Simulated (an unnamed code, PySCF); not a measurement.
Al(OH)3(NH3) (AlH6NO3), SMILES N.[OH][Al]([OH])[OH] (of its parts, which are bonded in the computed structure), neutral, multiplicity 1.

Geometry optimised at PBE-D3(BJ)/def2-SVP. The values are those of a single conformer.

Vertical ionisation energy (IE) and electron affinity (EA) in eV. Rows of orbital energies are one-electron estimates. Where ΔSCF, EOM or ADC give a negative EA the extra electron is unbound and the value depends on the basis.

```
level                                                                        IE     EA
------------------------------------------------------------------------  -----  -----
−ε(HOMO), −ε(LUMO), CAM-B3LYP/def2-TZVP (PySCF)                            9.25  -0.82
−ε(HOMO), −ε(LUMO), PBE/def2-TZVP (PySCF)                                  6.02   0.78
ΔSCF, CAM-B3LYP/def2-SVPD (unnamed code), final states of multiplicity 2 and 2  10.41  -0.69
ΔSCF, PBE/def2-SVPD (unnamed code), final states of multiplicity 2 and 2         9.33  -0.42
```

What vertical singlet–triplet gap does ΔSCF give with CAM-B3LYP/def2-SVPD (unnamed code) and with PBE/def2-SVPD (unnamed code)? (An estimate is asked for; the answer gives what the named calculation found.)

6.83 and 5.47 eV (triplet above singlet where positive).
